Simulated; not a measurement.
Results of a calculation; reference values are marked as such.
Species: Sg I. Configuration: [Hg] 5f14 6p4 6d6 7s2 (not the ground configuration).

Code: a radial shooting solver on a logarithmic mesh with Libxc functionals. Model: scalar-relativistic Kohn-Sham, PBE, spin-polarised, spherical densities, point nucleus; open shells are filled with parallel spins first (spin-orbit coupling, left out, can overturn this in heavy ions).

Energy parts (eV):
total: -1102922.28
kinetic: 1412436.50
electron-nucleus: -2897580.87
Hartree: 398961.03
exchange-correlation: -16738.94

Orbitals (lengths in bohr, moments of r in powers of bohr):
| orbital | occ. | eigenvalue (eV) | <1/r> |
|---|---|---|---|
| 1s up | 1 | -166540.9 | 165.8 |
| 1s down | 1 | -166540.8 | 165.8 |
| 2s up | 1 | -33016.99 | 39.04 |
| 2s down | 1 | -33016.82 | 39.04 |
| 2p up | 3 | -25603.18 | 29.09 |
| 2p down | 3 | -25602.99 | 29.09 |
| 3s up | 1 | -8703.888 | 14.05 |
| 3s down | 1 | -8703.789 | 14.05 |
| 3p up | 3 | -6711.533 | 11.35 |
| 3p down | 3 | -6711.431 | 11.35 |
| 3d up | 5 | -5383.568 | 10.31 |
| 3d down | 5 | -5383.433 | 10.31 |
| 4s up | 1 | -2404.906 | 6.147 |
| 4s down | 1 | -2404.715 | 6.147 |
| 4p up | 3 | -1760.002 | 5.114 |
| 4p down | 3 | -1759.815 | 5.114 |
| 4d up | 5 | -1253.913 | 4.596 |
| 4d down | 5 | -1253.703 | 4.596 |
| 4f up | 7 | -762.5117 | 4.249 |
| 4f down | 7 | -762.3138 | 4.249 |
| 5s up | 1 | -587.1953 | 2.878 |
| 5s down | 1 | -586.7599 | 2.878 |
| 5p up | 3 | -376.9903 | 2.388 |
| 5p down | 3 | -376.6169 | 2.388 |
| 5d up | 5 | -198.2794 | 2.022 |
| 5d down | 5 | -197.8265 | 2.024 |
| 5f up | 7 | -34.7290 | 1.524 |
| 5f down | 7 | -33.5560 | 1.540 |
| 6s up | 1 | -96.3376 | 1.253 |
| 6s down | 1 | -94.0307 | 1.266 |
| 6p up | 3 | -44.8411 | 0.9605 |
| 6p down | 1 | -41.4848 | 0.9687 |
| 6d up | 5 | -6.2279 | 0.6100 |
| 6d down | 1 | -3.2372 | 0.5679 |
| 7s up | 1 | -8.1378 | 0.4508 |
| 7s down | 1 | -6.2886 | 0.4203 |

The highest occupied level is 6d down at -3.237 eV. Summed over all electrons, <r^2> = 85.93 bohr^2, which gives a Langevin (diamagnetic) susceptibility term of -68.1 x 10^-6 cm^3/mol.

Cost: the run behind this took 0.57 s of wall time on one thread (processor not recorded).
